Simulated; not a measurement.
Ideal-gas functions of CH₅ClGeO, SMILES `C[O][GeH2][Cl]` at 500 K and 1 bar, from a frequency run at PBE0-D4/def2-TZVP.

Molar mass 141.11 g/mol, point group Cs (symmetry number 1), electronic degeneracy 1, moments of inertia 50.111, 258.146, 298.37 u Å². Harmonic wavenumbers (cm⁻¹, unscaled): 21, 119, 124, 256, 444, 547, 635, 656, 785, 867, 1115, 1177, 1201, 1477, 1495, 1495, 2157, 2162, 2995, 3050, 3115.

Use S(trans) = R[1.5 ln M + 2.5 ln T − 1.1517]; rotational temperatures θ = 24.2544 K / I; S(rot) = R[ln(√π/σ · √(T³/θAθBθC)) + 1.5]; for each mode x = 1.438777 ν̃/T, S = R[x/(eˣ − 1) − ln(1 − e⁻ˣ)] and H = RT x/(eˣ − 1); 1 cm⁻¹ = 0.0119627 kJ/mol; R = 8.31446 J/(mol·K).

Q: By hand: the entropy, in J/(mol·K).

A: Translation 181.3. Rotation: θ = 0.484, 0.094, 0.0813 K, giving 118.0. Vibration, mode by mode: 31.65, 17.27, 16.93, 11.04, 6.82, 5.35, 4.37, 4.17, 3.11, 2.58, 1.47, 1.27, 1.20, 0.63, 0.60, 0.60, 0.12, 0.12, 0.01, 0.01, 0.01, in all 109.3. Electronic 0.0. Sum 408.6 J/(mol·K).

Q: By hand: H − E and G − E in kJ/mol, counted from the electronic energy.

A: Zero-point energy ½ × 25893 × 0.0119627 = 154.9; thermal vibration 24.8; translation, rotation and pV give 4 RT = 16.6. H − E = 196.3 kJ/mol, and G − E = 196.3 − 500 × 408.6/1000 = -8.0 kJ/mol.

Vibration gives 27 % of the entropy, 65.8 J/(mol·K) of it from the modes under 150 cm⁻¹: soft modes count most, and the harmonic formula is weakest for them. The sum counts one conformer and one mirror image; others add a mixing term.

Wall-clock times of runs on this molecule (9 atoms): PBE0-D4/def2-TZVP relaxation, 17 s; PBE0-D4/def2-TZVP vibrational analysis, 90 s. They ran on 4 threads of AMD EPYC 7B13. The hosts were shared, and the program was a development build.
